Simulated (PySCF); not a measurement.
The aim was a calculation of C2H4N (SMILES [CH-]1CN1), charge -1, singlet, geometry from GFN2-xTB with CCSD/3-21G (PySCF).

Input for PySCF:
```python
from pyscf import gto, scf, cc

mol = gto.Mole()
mol.atom = '''
C 
N  1 1.504472
C  2 1.455860 1 60.319244
H  2 1.033440 3 110.251871 1 108.366257
H  3 1.099394 2 113.689177 4 -139.427262
H  1 1.154272 3 107.589625 5 155.556397
H  3 1.112719 5 110.204602 2 -133.916988
'''
mol.basis = '3-21g'
mol.charge = -1
mol.spin = 0
mol.verbose = 3
mol.build()

mf = scf.RHF(mol)
mf.max_cycle = 2
mf.kernel()

mycc = cc.CCSD(mf)
mycc.kernel()
print('E(CCSD) = %.10f' % mycc.e_tot)
mf.analyze()
```

It wrote (shortened):

```
SCF not converged.
SCF energy = -131.55808238198
E(CCSD) = -131.8791092385436  E_corr = -0.3210268565639809
E(CCSD) = -131.8791092385
**** MO energy ****
MO #1   energy= -15.1366869609924  occ= 2
MO #2   energy= -10.9973771930122  occ= 2
MO #3   energy= -10.7497781486623  occ= 2
MO #4   energy= -0.971781991255143 occ= 2
MO #5   energy= -0.631238873870622 occ= 2
MO #6   energy= -0.522589834841816 occ= 2
MO #7   energy= -0.417575702610599 occ= 2
MO #8   energy= -0.317413207011218 occ= 2
MO #9   energy= -0.185233916338631 occ= 2
MO #10  energy= -0.17479687912305  occ= 2
MO #11  energy= -0.0961438977859599 occ= 2
MO #12  energy= 0.0416163281874233 occ= 2
MO #13  energy= 0.455563575378066  occ= 0
MO #14  energy= 0.513188334760386  occ= 0
MO #15  energy= 0.556724009205271  occ= 0
MO #16  energy= 0.593892072541451  occ= 0
MO #17  energy= 0.622560027718122  occ= 0
MO #18  energy= 0.707297364938432  occ= 0
MO #19  energy= 0.77911133309594   occ= 0
MO #20  energy= 1.17989224162796   occ= 0
 ** Mulliken atomic charges  **
charge of    0C =     -0.44586
charge of    1N =     -0.42806
charge of    2C =     -0.22150
charge of    3H =      0.10499
charge of    4H =      0.04612
charge of    5H =     -0.07437
charge of    6H =      0.01869

WARN: System has nonzero charge -1; the dipole moment is origin-dependent.
Location of origin: [0. 0. 0.]

Dipole moment(X, Y, Z, Debye): -1.77818,  1.96199, -0.17660
```

Problem. Find the mistake and give the fix.

Solution. The correlated step ran on an unconverged SCF. The run doesn't converge: `SCF not converged.`. Mend: converge the SCF first.
```diff
 mf = scf.RHF(mol)
-mf.max_cycle = 2
 mf.kernel()
```
The mended run converges to -131.87888 Eh.
